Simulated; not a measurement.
Reactions of `[F][Sn]([F])([F])[GeH3]`.

Isolated molecules relaxed with PBE0-D4/def2-TZVP; ΔE leaves out vibrations. CCSD(T)/CBS is the MP2 limit (def2-TZVPP, def2-QZVPP) plus CCSD(T) − MP2 in def2-TZVPP, frozen cores. This one scheme is used for every species. Double bonds are as drawn, so ΔE can hold a change between cis and trans. DFT in def2-TZVPP. B3LYP here is the variant with VWN-RPA as its local correlation; programs differ in this. Elements past krypton have def2 core potentials. For Ge, Se, Sn outer-core shells are correlated without core-valence functions, which leaves a few kJ/mol of doubt a bond. Scalar relativity is left out up to krypton. One conformer a species, not always the lowest.

```
                                                                                                     reaction  CCSD(T)/CBS(def2) (kcal/mol)
                                      `[F][Sn]([F])([F])[GeH3]` + CH₃NH₂ → `C[NH][GeH3]` + `[F][SnH]([F])[F]`                          16.7
`[F][Sn]([F])([F])[GeH3]` + `[F][Ge]([F])([F])[SiH3]` → `[F][Sn]([F])([F])[SiH3]` + `[F][Ge]([F])([F])[GeH3]`                           1.3
                         `[F][Sn]([F])([F])[GeH3]` + `C/N=C\N` → `[NH2][Sn]([F])([F])[F]` + `C/N=[CH]\[GeH3]`                          17.0
                    `[F][Sn]([F])([F])[GeH3]` + `C[Se][GeH3]` → `[CH3][Sn]([F])([F])[F]` + `[GeH3][Se][GeH3]`                         -13.1
                      `[F][Sn]([F])([F])[GeH3]` + `CO[SiH2]C` → `C[SiH2][O][GeH3]` + `[CH3][Sn]([F])([F])[F]`                         -19.0
                                      `[F][Sn]([F])([F])[GeH3]` + `N=C=O` → `O=C=[N][Sn]([F])([F])[F]` + GeH₄                             ?
                                   `[F][Sn]([F])([F])[GeH3]` + `OCBCl` → `ClBC[O][GeH3]` + `[F][SnH]([F])[F]`                          13.2
                                             `[F][Sn]([F])([F])[GeH3]` + H₂O → `[OH][Sn]([F])([F])[F]` + GeH₄                             ?
                    `[F][Sn]([F])([F])[GeH3]` + `C[Si](F)(F)F` → `[F][Sn]([F])([F])[F]` + `C[Si](F)(F)[GeH3]`                             ?
                                    `[F][Sn]([F])([F])[GeH3]` + `SS` → `[F][Sn]([F])([F])[SH]` + `[SH][GeH3]`                         -18.0
```

**Question.** Fill in the missing values. (An estimate is asked.)

**Answer.** The program gave: `[F][Sn]([F])([F])[GeH3]` + `N=C=O` → `O=C=[N][Sn]([F])([F])[F]` + GeH₄: +10.1 kcal/mol; `[F][Sn]([F])([F])[GeH3]` + H₂O → `[OH][Sn]([F])([F])[F]` + GeH₄: +14.3 kcal/mol; `[F][Sn]([F])([F])[GeH3]` + `C[Si](F)(F)F` → `[F][Sn]([F])([F])[F]` + `C[Si](F)(F)[GeH3]`: +48.4 kcal/mol.

Largest T1 diagnostic: 0.018, for `N=C=O`.

Wall times of runs on species here (3 to 12 atoms): PBE0-D4/def2-TZVPP single point (28 runs), 0.2 to 5 s each on 2 to 4 threads; MP2/def2-QZVPP single point (24 runs), 4.9 to 35 s each on 2 to 4 threads, plus one NVIDIA H100 GPU for one of the runs; PBE0-D4/def2-TZVP relaxation (28 runs), 0.8 to 44 s each on 2 to 4 threads, plus one NVIDIA H100 GPU for one of the runs; CCSD(T)/def2-QZVPP single point (4 runs), 1.4 to 33 s each on 2 threads; PBE0-D4/def2-TZVP vibrational analysis (25 runs), 0.8 s to 2.8 min each on 2 to 4 threads; CCSD(T)/def2-TZVPP single point (28 runs), 0.3 s to 5.9 min each on 2 to 4 threads, plus one NVIDIA H100 GPU for one of the runs. They ran on various AMD EPYC, Arm Neoverse and Intel Xeon processors (where recorded). Some hosts and some GPUs were shared, so the times are rough. The program was a development build.
